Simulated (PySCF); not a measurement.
Species: C₆H₉NS.
Atom-mapped SMILES: `[CH3:1][CH:2]([CH3:3])[c:4]1[cH:5][cH:6][s:7][n:8]1`

NICS = −σ at a ghost point: NICS(0) at the centroid of the ring atoms, NICS(1) 1 Å to either side along the normal of their mean plane, zz for the tensor component along that normal. Level: GIAO PBE0/pcSseg-1 (PySCF, non-relativistic, gas phase) on the GFN2-xTB geometry, one conformer.

Ring bond lengths (Å), with Mayer bond orders in brackets: C4–C5 1.418 (1.20), C5–C6 1.361 (1.58), C6–S7 1.715 (1.20), S7–N8 1.631 (1.17), N8–C4 1.309 (1.62).

What do the NICS probes read (ppm)?

| ring | type | NICS(0) | NICS(1), two faces | NICS(1)zz, two faces | rms pucker (Å) | centre to ring atoms, mean (Å) |
| --- | --- | --- | --- | --- | --- | --- |
| C4–C5–C6–S7–N8 | 5-membered ring with N and S; formal bonds all aromatic | -12.8 | -12.0 / -12.0 | -29.1 / -29.1 | 0.00 | 1.26 |

What do they say, and how far can they be read as aromaticity?

- C4–C5–C6–S7–N8: mean NICS(1)zz -29.1 ppm, shielded. For a flat ring without four-coordinate atoms the NICS criterion counts such a value as aromatic.

Conformer computed: `[CH3:1][CH:2]([CH3:3])[c:4]1[cH:5][cH:6][s:7][n:8]1`: C1–C2–C4–C5 -61°.

The PBE0/pcSseg-1 NMR shielding run behind this (17 atoms in its input) took 31 s (wall time) on one thread (processor not recorded).
